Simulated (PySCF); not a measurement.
**A survey of 29Si NMR shifts**

[PySCF 2.14.0 with density-fitted response routines: σ from GIAO-PBE0/pcSseg-1; GFN2-xTB geometry; fast rotation and ring inversion assumed for equivalent nuclei; one conformer; gas phase; no relativistic terms]

Shieldings were converted by a linear fit to measured shifts: 29Si: δ = 279.94 − 0.822σ (rms 8.9 ppm, 72 shifts, 25.8 ppm with the 6 outliers that the fit left out vs TMS, solution or neat liquid). A few per cent of atoms miss by over 2 rms, more outside the fitted compound classes.

(1) Give the 29Si shifts of `C=C[Si]1(C(=C)F)[SiH2]O[SiH2]1`, `C[C@H]1C[Si@H](NC2CC2)C1`, `C=CCC1=C[C@H](C)[SiH2]CO1`, `C=CCC(=O)/C=C/[SiH](C)C`, `CO/C(=C\F)O[SiH3]`.

(2) Order these by 29Si shift, lowest first.
A. COc1csc(CO[SiH3])c1
B. CC1=CC[C@@H](C)[C@H]1N[SiH3]
C. CC(=O)C#CCC[SiH](C)C
D. C#C[Si@]1(C)C[C@H](OCC)C1

Results:

(1) 
```
                                                         compound                                                     environment  δ (ppm)
[CH2:1]=[CH:2][Si:3]1([C:4](=[CH2:5])[F:6])[SiH2:7][O:8][SiH2:9]1          Si3: silicon bonded to 2 C, 2 Si, in a 4-membered ring      0.7
[CH2:1]=[CH:2][Si:3]1([C:4](=[CH2:5])[F:6])[SiH2:7][O:8][SiH2:9]1  Si7/9: silicon bonded to O, Si, 2 H, in a 4-membered ring (×2)     -0.5
                                         C[C@H]1C[Si@H](NC2CC2)C1               silicon bonded to 2 C, N, H, in a 4-membered ring    -21.9
                                        C=CCC1=C[C@H](C)[SiH2]CO1                silicon bonded to 2 C, 2 H, in a 6-membered ring    -53.2
                                          C=CCC(=O)/C=C/[SiH](C)C                                        silicon bonded to 3 C, H    -22.5
                                                CO/C(=C\F)O[SiH3]                                        silicon bonded to O, 3 H    -40.1
```

(2) B (-52.4 ppm, silicon bonded to N, 3 H), A (-42.2 ppm, silicon bonded to O, 3 H), D (-32.9 ppm, silicon bonded to 4 C, in a 4-membered ring), C (-19.1 ppm, silicon bonded to 3 C, H).

Time and hardware: 9 timed runs behind this (PBE0/pcSseg-1 NMR shielding; inputs of 14 to 24 atoms) took 40 s to 4.1 min of wall time each (median 1.7 min), on one thread of various Arm Neoverse and Intel Xeon processors (where recorded). Some hosts were shared, so the times are rough.
